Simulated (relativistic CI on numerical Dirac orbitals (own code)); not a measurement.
Electric-dipole transitions in Sg LVI

Computed by Dirac-Coulomb-Breit CI, separate exchange-only KLI orbitals for each configuration, model QED (radiative potential, 1s self-energy scaled to tabulated hydrogen-like ionisation energies), unscaled Slater integrals (own radial code, finite nucleus).

Configuration list (outside the closed core [Ar] 3d10 4p6 4d10): 4s2 4f5, 4s2 4f4 5s, 4s2 4f4 5p, 4s2 4f3 5s2, 4s 4f6, 4s2 4f3 5s 5p, 4s2 4f3 5p2, 4s2 4f4 6s. Levels of other configurations are missing.

| λ vac (nm) | Lower | Upper | A (s⁻¹) | E lower (eV) | E upper (eV) |
| --- | --- | --- | --- | --- | --- |
| 2.2050 | 4s2 4f5 2H°_9/2 [7] | 4s2 4f4 5s 4H_7/2 [199] | 5.61e+06 | 33.610 | 595.901 |
| 2.3010 | 4s2 4f5 6H°_9/2 [15] | 4s2 4f4 5s 4H_7/2 [199] | 2.70e+05 | 57.080 | 595.901 |
| 2.3071 | 4s2 4f5 6H°_11/2 [20] | 4s2 4f4 5s 4I_9/2 [200] | 7.95e+05 | 60.212 | 597.624 |
| 2.3074 | 4s2 4f5 6F°_5/2 [16] | 4s2 4f4 5s 4H_7/2 [199] | 7.42e+05 | 58.566 | 595.901 |
| 2.3278 | 4s2 4f5 6F°_9/2 [27] | 4s2 4f4 5s 4I_9/2 [200] | 3.89e+05 | 64.989 | 597.624 |
| 2.3325 | 4s2 4f5 4G°_7/2 [26] | 4s2 4f4 5s 4H_7/2 [199] | 7.81e+06 | 64.342 | 595.901 |
| 2.3368 | 4s2 4f5 2H°_11/2 [34] | 4s2 4f4 5s 4I_9/2 [200] | 1.07e+07 | 67.052 | 597.624 |
| 2.3411 | 4s2 4f5 4H°_9/2 [31] | 4s2 4f4 5s 4H_7/2 [199] | 3.73e+06 | 66.309 | 595.901 |
| 2.3476 | 4s2 4f5 6F°_11/2 [38] | 4s2 4f4 5s 4I_9/2 [200] | 2.29e+06 | 69.501 | 597.624 |
| 2.3578 | 4s2 4f5 4G°_5/2 [39] | 4s2 4f4 5s 4H_7/2 [199] | 4.03e+06 | 70.043 | 595.901 |
| 2.3639 | 4s2 4f5 2H°_11/2 [43] | 4s2 4f4 5s 4I_9/2 [200] | 1.34e+07 | 73.126 | 597.624 |
| 2.3705 | 4s2 4f5 4G°_5/2 [42] | 4s2 4f4 5s 4H_7/2 [199] | 3.29e+06 | 72.873 | 595.901 |
| 2.3732 | 4s2 4f5 2H°_11/2 [46] | 4s2 4f4 5s 4I_9/2 [200] | 7.67e+06 | 75.180 | 597.624 |
| 2.3845 | 4s2 4f5 4G°_7/2 [48] | 4s2 4f4 5s 4H_7/2 [199] | 1.20e+06 | 75.948 | 595.901 |
| 2.3846 | 4s2 4f5 2D°_5/2 [49] | 4s2 4f4 5s 4H_7/2 [199] | 3.62e+05 | 75.957 | 595.901 |
| 2.4105 | 4s2 4f5 4I°_9/2 [53] | 4s2 4f4 5s 4H_7/2 [199] | 9.95e+05 | 81.543 | 595.901 |
| 2.4180 | 4s2 4f5 2H°_11/2 [57] | 4s2 4f4 5s 4I_9/2 [200] | 3.59e+06 | 84.864 | 597.624 |
| 2.4419 | 4s2 4f5 6H°_11/2 [61] | 4s2 4f4 5s 4I_9/2 [200] | 8.34e+05 | 89.894 | 597.624 |
| 2.4459 | 4s2 4f5 2H°_11/2 [65] | 4s2 4f4 5s 4I_9/2 [200] | 1.49e+05 | 90.725 | 597.624 |
| 2.4528 | 4s2 4f5 4D°_5/2 [63] | 4s2 4f4 5s 4H_7/2 [199] | 6.23e+05 | 90.429 | 595.901 |
| 2.4535 | 4s2 4f5 2F°_7/2 [64] | 4s2 4f4 5s 4H_7/2 [199] | 1.39e+05 | 90.555 | 595.901 |
| 2.4604 | 4s2 4f5 4F°_5/2 [68] | 4s2 4f4 5s 4H_7/2 [199] | 1.18e+06 | 91.984 | 595.901 |
| 2.4637 | 4s2 4f5 4H°_7/2 [69] | 4s2 4f4 5s 4H_7/2 [199] | 3.27e+05 | 92.652 | 595.901 |
| 2.4865 | 4s2 4f5 4K°_11/2 [86] | 4s2 4f4 5s 4I_9/2 [200] | 4.98e+05 | 99.001 | 597.624 |
| 2.4956 | 4s2 4f5 2H°_11/2 [92] | 4s2 4f4 5s 4I_9/2 [200] | 4.95e+05 | 100.810 | 597.624 |
| 2.4972 | 4s2 4f5 2H°_9/2 [88] | 4s2 4f4 5s 4H_7/2 [199] | 1.68e+05 | 99.413 | 595.901 |
| 2.5033 | 4s2 4f5 4H°_7/2 [91] | 4s2 4f4 5s 4H_7/2 [199] | 3.90e+05 | 100.616 | 595.901 |
| 2.5180 | 4s2 4f5 2H°_11/2 [102] | 4s2 4f4 5s 4I_9/2 [200] | 5.72e+05 | 105.237 | 597.624 |
| 2.5216 | 4s2 4f5 2I°_11/2 [106] | 4s2 4f4 5s 4I_9/2 [200] | 2.22e+05 | 105.934 | 597.624 |
| 2.5738 | 4s2 4f5 2F°_5/2 [122] | 4s2 4f4 5s 4H_7/2 [199] | 4.06e+05 | 114.186 | 595.901 |

Terms are leading LS components. Brackets give the number of a level in order of energy, since labels repeat. The list gives strong lines, with weight on those to low levels, without lines whose two gauges differ by over a factor of 2.5, among the lowest 200 of 2907 levels, so that lines to higher ones, which can be the strongest, are missing. Levels whose partners in the same complex of configurations lie outside the list can be far off, and so can their lines. Rates are taken at the computed energies, electric ones in the length gauge.

At this charge energies of transitions that change n are usually good to better than 1 %, and those within a shell (Δn = 0) to a few per cent.

LS names give the leading component of a level, which can be under half, so a name can repeat, a term be missing and a line seem to break the LS rules.

Run time: the run behind this needed 1.4 s (wall time) on one thread (processor not recorded).
